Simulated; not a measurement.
Species: Np14+. Configuration: [Xe] 4f14 5d10 6s1.

Method: non-relativistic Kohn-Sham, LB94 model potential, spin-polarised, spherical densities, point nucleus; open shells are filled with parallel spins first (spin-orbit coupling, left out, can overturn this in heavy ions); relativity is left out, which matters for an element this heavy; computed with a radial shooting solver on a logarithmic mesh with Libxc functionals.

Energy parts (eV):
| part | energy |
|---|---|
| kinetic | 716311.02 |
| electron-nucleus | -1679348.36 |
| Hartree | 259611.02 |
(The LB94 potential has no energy functional, so no total or exchange-correlation energy is given.)

Orbitals (lengths in bohr, moments of r in powers of bohr; r(90%) holds 90 % of the orbital's charge):
orbital,occ.,eigenvalue (eV),<r^4>,r(90%),<r^2>
1s up,1,-103218.2,3.127e-07,0.0289,0.0003526
1s down,1,-103218.1,3.127e-07,0.0289,0.0003526
2s up,1,-18158.75,0.00004881,0.104,0.005407
2s down,1,-18158.68,0.00004881,0.104,0.005407
2p up,3,-17591.02,0.00003020,0.0923,0.003966
2p down,3,-17590.96,0.00003020,0.0923,0.003966
3s up,1,-4783.040,0.001560,0.246,0.03249
3s down,1,-4782.981,0.001560,0.246,0.03249
3p up,3,-4502.651,0.001351,0.238,0.02961
3p down,3,-4502.598,0.001351,0.238,0.02961
3d up,5,-3976.765,0.0008599,0.213,0.02237
3d down,5,-3976.714,0.0008599,0.213,0.02237
4s up,1,-1396.678,0.02999,0.512,0.1458
4s down,1,-1396.631,0.03000,0.512,0.1458
4p up,3,-1266.310,0.03073,0.516,0.1460
4p down,3,-1266.266,0.03073,0.516,0.1460
4d up,5,-1022.801,0.03164,0.522,0.1443
4d down,5,-1022.758,0.03164,0.522,0.1443
4f up,7,-685.5839,0.03135,0.522,0.1342
4f down,7,-685.5386,0.03136,0.522,0.1342
5s up,1,-485.5115,0.4887,1.03,0.5949
5s down,1,-485.5365,0.4919,1.03,0.5965
5p up,3,-433.9229,0.5742,1.07,0.6410
5p down,3,-434.0360,0.5790,1.07,0.6433
5d up,5,-342.6506,0.8320,1.18,0.7609
5d down,5,-342.9947,0.8426,1.18,0.7655
6s up,1,-236.4866,5.592,1.88,2.048
6s down,0,-238.1904,5.572,1.88,2.046

The highest occupied level is 6s up at -236.49 eV. The configuration is held as typed, so some empty levels lie below it. The density falls to 0.001 e/bohr^3 at r = 2.33 bohr.

The run behind this needed 0.45 s of wall time on one thread (processor not recorded).
